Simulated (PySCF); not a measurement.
H2B3Cl3N3, charge +1, singlet, geometry from GFN2-xTB of the parent state (a state made from the parent by changing its charge); B3LYP/STO-3G run with PySCF.

The PySCF input:
```python
from pyscf import gto, scf, dft

mol = gto.Mole()
mol.atom = '''
    Cl    3.06833210   -0.78087770   -0.22114493
    B     1.39523143   -0.24456683   -0.09728063
    N     1.03244511    1.07272525   -0.03479517
    B    -0.29520844    1.38750646    0.06020797
    Cl   -0.89170251    3.04242700    0.14778879
    N    -1.33483110    0.36323038    0.09690349
    B    -0.94591461   -0.98281881    0.03187894
    Cl   -2.17287253   -2.25764566    0.07322953
    N     0.41139037   -1.32269852   -0.06578195
    H    -2.30776230    0.62705470    0.16750697
    H     0.71031960   -2.28682052   -0.11367042
'''
mol.basis = 'sto-3g'
mol.charge = 1
mol.verbose = 4
mol.build()

mf = dft.RKS(mol)
mf.xc = 'b3lyp'
mf.kernel()
```

Predict the main parts of the log of this PySCF run.


```
PySCF version 2.14.0

[INPUT] verbose = 4
[INPUT] num. atoms = 11
[INPUT] num. electrons = 88
[INPUT] charge = 1
[INPUT] spin (= nelec alpha-beta = 2S) = 0
[INPUT] symmetry False subgroup None
[INPUT] Mole.unit = angstrom
[INPUT] Symbol           X                Y                Z      unit          X                Y                Z       unit  Magmom
[...]
nuclear repulsion = 586.669479192666
number of shells = 35
number of NR pGTOs = 177
number of NR cGTOs = 59
basis = sto-3g
ecp = {}

******** <class 'pyscf.dft.rks.RKS'> ********
method = RKS
initial guess = minao
damping factor = 0
level_shift factor = 0
DIIS = <class 'pyscf.scf.diis.CDIIS'>
diis_start_cycle = 1
diis_space = 8
diis_damp = 0
SCF conv_tol = 1e-09
SCF conv_tol_grad = None
SCF max_cycles = 50
direct_scf = True
direct_scf_tol = 1e-13
XC library pyscf.dft.libxc version 7.1.2
    S. Lehtola, C. Steigemann, M. J. T. Oliveira, and M. A. L. Marques,  SoftwareX 7, 1–5 (2018)
XC functionals = b3lyp
    P. J. Stephens, F. J. Devlin, C. F. Chabalowski, and M. J. Frisch,  J. Phys. Chem. 98, 11623 (1994)
radial grids:
    Treutler-Ahlrichs [JCP 102, 346 (1995); DOI:10.1063/1.469408] (M4) radial grids

becke partition: Becke, JCP 88, 2547 (1988); DOI:10.1063/1.454033
pruning grids: <function nwchem_prune>
grids dens level: 3
symmetrized grids: False
atomic radii adjust function: <function treutler_atomic_radii_adjust>
small_rho_cutoff = 0
Set gradient conv threshold to 3.16228e-05
Initial guess from minao.
tot grids = 160104
init E= -1603.48658884892
[...]
cycle= 1 E= -1601.94921787404  delta_E= 1.54  |g|= 0.942  |ddm|= 4.94
[...]
cycle= 2 E= -1599.30236043544  delta_E= 2.65  |g|= 2.77  |ddm|= 4.94
[...]
cycle= 3 E= -1601.55997303707  delta_E= -2.26  |g|= 1.12  |ddm|= 4.48
[...]
cycle= 4 E= -1601.89217307454  delta_E= -0.332  |g|= 1.14  |ddm|= 3.38

WARN: HOMO -0.402189208794577 == LUMO -0.401193913045308

cycle= 5 E= -1602.18991645579  delta_E= -0.298  |g|= 0.711  |ddm|= 0.973
[...]
cycle= 6 E= -1602.23849926007  delta_E= -0.0486  |g|= 0.635  |ddm|= 0.664
[...]
cycle= 7 E= -1602.18600108304  delta_E= 0.0525  |g|= 0.683  |ddm|= 3.14
[...]
cycle= 8 E= -1602.30170012506  delta_E= -0.116  |g|= 0.494  |ddm|= 3.13
[...]
cycle= 9 E= -1601.53484647547  delta_E= 0.767  |g|= 0.922  |ddm|= 3.22

WARN: HOMO -0.435211559590761 == LUMO -0.434486126807746

cycle= 10 E= -1601.55420776966  delta_E= -0.0194  |g|= 0.924  |ddm|= 0.105

WARN: HOMO -0.433330931445085 == LUMO -0.432380239267156

cycle= 11 E= -1601.54231637646  delta_E= 0.0119  |g|= 0.928  |ddm|= 0.042
[...]
cycle= 12 E= -1601.52813695133  delta_E= 0.0142  |g|= 0.928  |ddm|= 0.239
[...]
cycle= 13 E= -1601.61688097482  delta_E= -0.0887  |g|= 0.899  |ddm|= 1.39

WARN: HOMO -0.432467808428055 == LUMO -0.431573285693124

cycle= 14 E= -1601.76263366622  delta_E= -0.146  |g|= 0.859  |ddm|= 1.66
[...]
cycle= 15 E= -1602.2788493929  delta_E= -0.516  |g|= 0.549  |ddm|= 3.17
[...]
cycle= 16 E= -1602.08725755326  delta_E= 0.192  |g|= 0.881  |ddm|= 3.14
[...]
cycle= 17 E= -1602.27744658351  delta_E= -0.19  |g|= 0.549  |ddm|= 3.13
[...]
cycle= 18 E= -1602.28259730264  delta_E= -0.00515  |g|= 0.538  |ddm|= 0.0677
[...]
cycle= 19 E= -1602.32979949329  delta_E= -0.0472  |g|= 0.419  |ddm|= 0.454
[...]
cycle= 20 E= -1602.39896201707  delta_E= -0.0692  |g|= 0.218  |ddm|= 1.81
[...]
cycle= 21 E= -1601.83609077327  delta_E= 0.563  |g|=  0.9  |ddm|= 3.04
[...]
cycle= 22 E= -1601.69746690053  delta_E= 0.139  |g|= 0.907  |ddm|= 0.77
[...]
cycle= 23 E= -1601.68765530504  delta_E= 0.00981  |g|= 0.91  |ddm|= 0.163
[...]
cycle= 24 E= -1601.87957348977  delta_E= -0.192  |g|= 0.854  |ddm|= 0.985
[...]
cycle= 25 E= -1601.70848305966  delta_E= 0.171  |g|= 0.882  |ddm|= 1.21
[...]
cycle= 26 E= -1601.76692846063  delta_E= -0.0584  |g|= 0.884  |ddm|= 0.43
[...]
cycle= 27 E= -1602.41884875883  delta_E= -0.652  |g|= 0.111  |ddm|= 3.06
[...]
cycle= 28 E= -1602.41244162432  delta_E= 0.00641  |g|= 0.165  |ddm|= 1.07
[...]
cycle= 29 E= -1602.40625723763  delta_E= 0.00618  |g|= 0.224  |ddm|= 1.09
[...]
cycle= 30 E= -1602.4253348053  delta_E= -0.0191  |g|= 0.0645  |ddm|= 0.587
[...]
cycle= 31 E= -1602.42554668465  delta_E= -0.000212  |g|= 0.0511  |ddm|= 0.282
[...]
cycle= 32 E= -1602.42576746807  delta_E= -0.000221  |g|= 0.068  |ddm|= 0.275
[...]
cycle= 33 E= -1602.42587820493  delta_E= -0.000111  |g|= 0.066  |ddm|= 0.0411
[...]
cycle= 34 E= -1602.4258841742  delta_E= -5.97e-06  |g|= 0.0659  |ddm|= 0.0304
[...]
cycle= 35 E= -1602.4264679902  delta_E= -0.000584  |g|= 0.0541  |ddm|= 0.0496
[...]
cycle= 36 E= -1602.42758891335  delta_E= -0.00112  |g|= 0.0233  |ddm|= 0.196
[...]
cycle= 37 E= -1602.42790605034  delta_E= -0.000317  |g|= 0.0091  |ddm|= 0.117
[...]
cycle= 38 E= -1602.42801210393  delta_E= -0.000106  |g|= 0.00965  |ddm|= 0.147
[...]
cycle= 39 E= -1602.42803568881  delta_E= -2.36e-05  |g|= 0.00646  |ddm|= 0.02
[...]
cycle= 40 E= -1602.42810125739  delta_E= -6.56e-05  |g|= 0.00522  |ddm|= 0.137
[...]
cycle= 41 E= -1602.42813016462  delta_E= -2.89e-05  |g|= 0.00245  |ddm|= 0.128
[...]
cycle= 42 E= -1602.42813411978  delta_E= -3.96e-06  |g|= 0.00135  |ddm|= 0.0115
[...]
cycle= 43 E= -1602.42813532631  delta_E= -1.21e-06  |g|= 0.00151  |ddm|= 0.0463
[...]
cycle= 44 E= -1602.42813652639  delta_E= -1.2e-06  |g|= 0.000523  |ddm|= 0.00969
[...]
cycle= 45 E= -1602.42813677936  delta_E= -2.53e-07  |g|= 0.000371  |ddm|= 0.00601
[...]
cycle= 46 E= -1602.42813688556  delta_E= -1.06e-07  |g|= 0.00014  |ddm|= 0.00253
[...]
cycle= 47 E= -1602.42813692792  delta_E= -4.24e-08  |g|= 0.000107  |ddm|= 0.0034
[...]
cycle= 48 E= -1602.4281369392  delta_E= -1.13e-08  |g|= 3.54e-05  |ddm|= 0.00278
[...]
cycle= 49 E= -1602.42813694055  delta_E= -1.35e-09  |g|= 1.95e-05  |ddm|= 0.000463
[...]
cycle= 50 E= -1602.42813694132  delta_E= -7.67e-10  |g|= 1.65e-05  |ddm|= 0.000529
[...]
Extra cycle  E= -1602.42813693544  delta_E= 5.88e-09  |g|= 0.000124  |ddm|= 0.00033
converged SCF energy = -1602.42813693544
```
